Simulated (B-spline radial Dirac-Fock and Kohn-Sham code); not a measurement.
## K-line shifts caused by a second vacancy in Ds¹⁴⁺

System: Ds¹⁴⁺, configuration [Rn] 5f10 (tabulated as the ground configuration, which this calculation does not bear out).

Calculated with a B-spline atomic structure program, using ΔSCF Dirac-Fock with Breit, self-energy and vacuum polarisation, finite nucleus, configuration average. Each two-hole energy is an average over J within one jj subconfiguration, not an observable level; in light atoms, where LS coupling holds, the j-resolved values are not observed lines, and for a K spectator the Kα1 hypersatellite is nearly forbidden. Correlation energy is missing from these numbers.

Lines without a spectator: Kα2 (K-L2) 145937.8 eV, Kα1 (K-L3) 155592.3 eV, Kβ3 (K-M2) 172288.8 eV, Kβ1 (K-M3) 174629.1 eV. Shifts in eV with one spectator hole (a dash: not computed, or left out as unreliable):

```
spectator hole      Kα2      Kα1      Kβ3      Kβ1
        K (1s)  +2000.1  +2402.3  +2678.9  +2777.2
    L2 (2p1/2)   +322.5   +520.3        –   +799.4
    L3 (2p3/2)   +118.1   +173.5   +371.9        –
    M2 (3p1/2)        –    +95.3   +140.9   +172.6
    M3 (3p3/2)   +22.30        –    +74.3    +83.6
    M4 (3d3/2)    +4.29    +5.12        –        –
    M5 (3d5/2)    -1.96    +5.75        –        –
```
